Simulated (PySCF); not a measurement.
Screening by computed properties: pick the candidate that meets the target.

All species are isolated and taken at one optimised geometry, non-relativistic unless stated; the electronic structure was computed with PySCF and density fitting.

Dipoles, sizes and rotational constants follow the conformer. The torsions of the flexible species, by atom-mapped SMILES:
- `[SiH3:1][S:2][SiH2:3][Cl:4]`: Si1–S2–Si3–Cl4 53°
- `[CH3:1][NH:2][C:3](=[O:4])[CH2:5][CH2:6][CH2:7][Cl:8]`: C1–N2–C3–O4 0°, N2–C3–C5–C6 -156°, C3–C5–C6–C7 67°, C5–C6–C7–Cl8 63°
- `[O:1]=[C:2]([OH:3])[CH2:4][CH2:5][CH2:6][Cl:7]`: O1–C2–C4–C5 4°, C2–C4–C5–C6 68°, C4–C5–C6–Cl7 64°, H–O3–C2–O1 -1°
- `[CH:1]#[C:2][Si@@H:3]([SH:4])[NH:5][SiH3:6]`: C2–Si3–N5–Si6 71°, H–S4–Si3–C2 177°
- `[CH3:1][O:2][C:3]1=[CH:4][C@@H:5]([F:6])[CH:7]=[CH:8][O:9]1`: C1–O2–C3–C4 176°
- `[CH3:1][O:2][C@@H:3]1[C@H:4]([CH3:5])[C@H:6]1[SiH3:7]`: C1–O2–C3–C4 153°

The conformers of `C[C@@H]1C(=O)CC(=O)[C@H]1F` aren't listed.

(1) Wanted: static isotropic polarisability below 74 au (PBE0/def2-SVPD) and dipole moment above 0.8 D (PBE0/def2-SVPD), at GFN2-xTB geometries. Which candidate meets both?
A. `CO[C@@H]1[C@H](C)[C@H]1[SiH3]`
B. `CNC(=O)CCCCl`
C. `O=C(O)CCCCl`
D. `[SiH3]S[SiH2]Cl`
E. `COC1=C[C@@H](F)C=CO1`
F. `C#C[Si@@H](S)N[SiH3]`

(2) Wanted: HOMO–LUMO gap below 6.7 eV (PBE0/def2-SVPD) and electronic spatial extent ⟨r²⟩ about the centre of nuclear charge above 1200 bohr² (PBE0/def2-SVPD), at GFN2-xTB geometries. Which candidate meets both?
A. `COC1=C[C@@H](F)C=CO1`
B. `[SiH3]S[SiH2]Cl`
C. `O=C(O)CCCCl`
D. `C#C[Si@@H](S)N[SiH3]`
E. `CO[C@@H]1[C@H](C)[C@H]1[SiH3]`
F. `CNC(=O)CCCCl`

(3) Wanted: lowest singlet excitation below 5 eV (TDDFT PBE0/def2-SVPD) and lowest triplet excitation (Tamm–Dancoff) below 4.6 eV (TDA PBE0/def2-SVPD), at GFN2-xTB geometries. Which candidate meets both?
A. `C#C[Si@@H](S)N[SiH3]`
B. `[SiH2](Cl)S[SiH3]`
C. `COC1=C[C@@H](F)C=CO1`
D. `CO[C@@H]1[C@H](C)[C@H]1[SiH3]`
E. `C[C@@H]1C(=O)CC(=O)[C@H]1F`

## Answers

(1) C. Computed values:
```
                      species  static isotropic polarisability  dipole moment
                  O=C(O)CCCCl                          69.0 au         1.77 D
         COC1=C[C@@H](F)C=CO1                          78.4 au         3.30 D
                 CNC(=O)CCCCl                          85.7 au         2.60 D
              [SiH3]S[SiH2]Cl                          87.2 au         1.01 D
CO[C@@H]1[C@H](C)[C@H]1[SiH3]                          91.1 au         0.52 D
         C#C[Si@@H](S)N[SiH3]                         102.2 au         1.34 D
```

(2) A. Computed values:
| species | HOMO–LUMO gap | electronic spatial extent ⟨r²⟩ about the centre of nuclear charge |
| --- | --- | --- |
| COC1=C[C@@H](F)C=CO1 | 6.61 eV | 1221 bohr² |
| C#C[Si@@H](S)N[SiH3] | 6.83 eV | 1387 bohr² |
| [SiH3]S[SiH2]Cl | 7.22 eV | 962 bohr² |
| CO[C@@H]1[C@H](C)[C@H]1[SiH3] | 7.73 eV | 1187 bohr² |
| CNC(=O)CCCCl | 7.93 eV | 1534 bohr² |
| O=C(O)CCCCl | 8.18 eV | 1120 bohr² |

(3) E. Computed values:
```csv
species,lowest singlet excitation,lowest triplet excitation (Tamm–Dancoff)
C[C@@H]1C(=O)CC(=O)[C@H]1F,3.85 eV,3.31 eV
COC1=C[C@@H](F)C=CO1,5.54 eV,4.31 eV
C#C[Si@@H](S)N[SiH3],5.64 eV,4.90 eV
[SiH2](Cl)S[SiH3],5.91 eV,5.55 eV
CO[C@@H]1[C@H](C)[C@H]1[SiH3],6.64 eV,6.51 eV
```

Cost: 7 timed runs behind this (TDDFT PBE0/def2-SVPD; inputs of 9 to 19 atoms) needed 12 to 96 s of wall time each (median 57 s), on one thread of various Arm Neoverse and Intel Xeon processors. The hosts were shared with other jobs, which can slow a run.
